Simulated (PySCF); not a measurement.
## Spin–spin coupling constants

Bonds (- single, = double, # triple, : aromatic): C1=C2, C2-C3, C3-O4, O4-C5, C5-C6, C6-C7, C7-O8, O8-C9, C9-O10, O10-C11, C11-C12, C12=O13, C12-O14, C6-C3, C9-C6. C1 carries H15, H16; C2 carries H17; C3 carries H18; C5 carries H19, H20; C7 carries H21, H22; C9 carries H23; C11 carries H24, H25; O14 carries H26. Stereochemistry as in C=C[C@@H]1OC[C@]12CO[C@H]2OCC(=O)O. H19 is cis to C2 on the ring; H15 is cis to C3; H22 is cis to O10 on the ring; H25 is pro-R; H24 is pro-S; H20 is trans to C2 on the ring; H16 is trans to C3; H21 is trans to O10 on the ring.

Indirect spin–spin couplings were computed at B3LYP/pcJ-1 (without the spin–dipole term) (PySCF) on a PBE0-D3(BJ)/def2-SVP structure, for the isolated molecule, without vibrational or relativistic corrections. Couplings are averaged over pairs made equivalent by symmetry, fast rotation or ring inversion, so a value needn't be that of the named pair in this geometry, while other rotamers aren't included; one pair stands for each set, and the list holds a selection of those of at least 0.8 Hz over up to four bonds, among pairs with at least one H atom (others weren't computed).

Isotopes: $^{13}$C, $^{1}$H, $^{17}$O. Couplings to quadrupolar nuclei such as 17O and 33S are rarely resolved in practice.

| pair | bonds | J (Hz) |
| --- | --- | --- |
| C1, H15 | 1 | 164.6 |
| C1, H16 | 1 | 169.8 |
| C2, H17 | 1 | 162.6 |
| C3, H18 | 1 | 152.6 |
| C5, H19 | 1 | 159.1 |
| C5, H20 | 1 | ? |
| C7, H21 | 1 | 156.0 |
| C7, H22 | 1 | 160.3 |
| C9, H23 | 1 | 179.4 |
| C11, H24 | 1 | 153.6 |
| C11, H25 | 1 | 148.6 |
| O14, H26 | 1 | -76.4 |
| C6, H19 | 2 | ? |
| C6, H20 | 2 | ? |
| C3, H15 | 3 | ? |
| C5, H22 | 3 | 6.8 |
| C5, H23 | 3 | ? |
| C7, H23 | 3 | 2.2 |
| C9, H22 | 3 | 3.1 |
| C9, H24 | 3 | 3.2 |
| O13, H24 | 3 | ? |
| H15, H17 | 3 | 18.5 |
| C2, H19 | 4 | ? |
| C6, H16 | 4 | -1.5 |
| H15, H18 | 4 | ? |
| H16, H18 | 4 | -0.9 |

Question: Estimate the withheld couplings, with signs.

Answer: 
- $^{1}J$(C5,H20) = 161.7 Hz (bond length 1.101 Å, sp3 carbon)
- $^{2}J$(C6,H19) = -3.1 Hz (angle at C5 115°)
- $^{2}J$(C6,H20) = -4.1 Hz (angle at C5 114°)
- $^{3}J$(C3,H15) = 8.5 Hz (dihedral angle 2°)
- $^{3}J$(C5,H23) = 2.0 Hz (dihedral angle 119°)
- $^{3}J$(O13,H24) = -1.3 Hz (dihedral angle 134°)
- $^{4}J$(C2,H19) = -0.9 Hz
- $^{4}J$(H15,H18) = -0.9 Hz

Cost: the B3LYP/pcJ-1 indirect spin-spin coupling run behind this (26 atoms in its input) needed 3.1 min on 2 threads of Intel Xeon at 2.6 GHz, with a peak memory of 4.4 GiB. The host was shared with other jobs, which can slow a run.
